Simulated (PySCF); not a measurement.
Work out the structure from these simulated measurements.

Elements present: C, F, H and O. Monoisotopic mass: 126.0481 u.

| Property | Result |
| --- | --- |
| Polarisability | 88.5 au [PBE0/def2-SVPD] |
| Dipole | 2.02 D [PBE0/def2-SVPD] |
| Rotational structure | rotational constants A, B, C: 3.944, 1.092, 0.860 GHz [GFN2-xTB] |
| Triplet | lowest triplet excitation (Tamm–Dancoff): 2.95 eV [TDA PBE0/def2-SVPD] |
| UV, first state | lowest singlet excitation: 4.87 eV (255 nm, f = 0.407) [TDDFT PBE0/def2-SVPD] |
| NMR, other nuclei | isotropic shieldings of nuclei other than C and H, by class: 58 (1 O), 288 (1 F) ppm [GIAO PBE0/pcSseg-1] |
| 13C NMR | chemical shifts (computed TMS as zero) by class: 168.2 (1 C), 150.8 (1 C), 139.4 (1 C), 115.6 (1 C), 114.3 (1 C), 91.2 (1 C), 21.1 (1 C) ppm [GIAO PBE0/pcSseg-1] |

Electronic properties: PySCF, gas phase, density fitting. Levels stand in brackets. NMR shifts are as computed; neighbouring signals can stand in another order in a measured spectrum. One conformer (not necessarily the lowest) at the GFN2-xTB geometry, without solvent, vibrations or thermal averaging. NMR values are class means; diastereotopic atoms form classes of their own.

Q: Which formula fits the mass and the elements?

A: C7H7FO (calculated 126.0481). No other formula that holds each of these elements comes within 0.0003 u with a fitting electron parity and a possible valence count.

Q: Give a SMILES that accounts for the data.

A: Numbering: `[CH2:1]=[C:2]([CH3:3])[c:4]1[cH:5][cH:6][c:7]([F:8])[o:9]1`. Its formula, C7H7FO, gives 4 degrees of unsaturation: 1 ring and 3 π bonds in the structure found (Kekulé form). 7 carbons fall into 7 classes; from least to most shielded: aromatic C–F carbon [C7] (168.2 ppm), substituted aromatic carbon [C4] (150.8 ppm), fully substituted alkene carbon [C2] (139.4 ppm), terminal =CH2 carbon [C1] (115.6 ppm), aromatic CH carbon [C5] (114.3 ppm), aromatic CH carbon [C6] (91.2 ppm), allylic carbon [C3] (21.1 ppm). The other shieldings belong to: 58 ppm, furan-type oxygen [O9]; 288 ppm, aryl fluorine [F8]. S1 is mainly HOMO→LUMO (weight 0.98); the largest Löwdin shares of the orbital it empties are 0.18 on the terminal =CH2 carbon, 0.17 on the substituted aromatic carbon, 0.15 on the aromatic C–F carbon and 0.12 on an aromatic CH carbon, of the orbital it fills 0.22 on the terminal =CH2 carbon, 0.16 on the fully substituted alkene carbon, 0.14 on an aromatic CH carbon and 0.11 on the substituted aromatic carbon. The optimised geometry has point group Cs and is an asymmetric top. Structure: `C=C(C)c1ccc(F)o1`. Computed isomers that give other values at the same levels: `OCc1ccccc1F` (rotational constant A: 2.473 GHz; this holds for the one conformer computed); `FCOc1ccccc1` (rotational constant A: 4.117 GHz; this holds for the one conformer computed); `Oc1ccc(CF)cc1` (13C chemical shifts (computed TMS as zero) by class: 162.6 (1 C), 135.0 (1 C), 129.4 (2 C), 118.9 (2 C), 86.8 (1 C) ppm). The assignments are read from this structure; whether some other isomer fits the data as well wasn't checked.

Shape of the structure used: `[CH2:1]=[C:2]([CH3:3])[c:4]1[cH:5][cH:6][c:7]([F:8])[o:9]1`: C1–C2–C4–C5 180°.

Cost: 5 timed runs behind this (inputs of 16 atoms) needed 29 to 79 s of wall time each (median 35 s), on one thread of AMD EPYC 9R14 or Intel Xeon Platinum 8488C (where recorded). Among them: PBE0/pcSseg-1 NMR shielding (2 runs), 29 to 35 s each; TDDFT PBE0/def2-SVPD, 34 s. The times give a sense of scale, and aren't a controlled comparison. Some hosts were shared, so the times are rough.
